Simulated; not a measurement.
PBE against PBE0 for Al(Me)(OH)2. Each level is taken at its own relaxed geometries (where no basis is named, def2-TZVP; DFT functionals carry a dispersion term only where D3 is named).

The structure compared is the lowest at PBE0 among those that both levels reach and that pass the checks made (modes over 15 cm⁻¹, clear bonding, no singlet with degenerate open orbitals and, where defined, T1 under 0.022 for singlets or 0.03 for open shells and <S²> within 0.1 of the pure value). Its geometry at PBE0:

```xyz
9

Al     0.3282     0.4236    -0.0402
C     -1.0373    -0.9542    -0.0564
H     -0.6724    -1.8707    -0.5295
H     -1.9229    -0.6252    -0.6045
H     -1.3488    -1.2232     0.9571
O      0.0628     1.8658    -0.8901
H      0.7111     2.5681    -0.9098
O      1.8106     0.2901     0.7813
H      2.0688    -0.4743     1.2922
```
Charge 0, spin multiplicity 1.

```tsv
quantity	PBE	r2SCAN	B3LYP (VWN5)	PBE0	PBE − PBE0
mean C–Al bond of the singlet (Å)	1.952	1.938	1.946	1.940	+0.012
mean C–H bond of the singlet (Å)	1.100	1.094	1.093	1.093	+0.007
mean O–Al bond of the singlet (Å)	1.716	1.699	1.702	1.697	+0.019
mean O–H bond of the singlet (Å)	0.967	0.958	0.958	0.955	+0.012
highest mode of the singlet (cm⁻¹)	3805	3913	3909	3970	-166
harmonic zero-point energy of the singlet (kcal/mol)	38.40	39.30	39.34	39.61	-1.21
```

Singlets are unrestricted at PBE, r2SCAN, B3LYP (VWN5), PBE0. Only some starts were tried; other isomers or loose complexes may lie lower. Multiplicity 3 is left out (loose pieces at PBE0). Multiplicity 5 is left out (unconverged or unlike at the two levels, or too high above the lowest end found). Modes are matched by rank, not by symmetry. 

PBE0 is itself an approximate functional, so these are differences between two approximations. Differences are taken before rounding.
Bonds are judged by distance (1.2 times the sum of covalent radii, 1.32 for bridging hydrogen, 1.5 where pieces are held stiffly; atoms across a flat four-ring of two O, N, S or halogen bridges, and doubly bridged s-block atoms, are not joined).
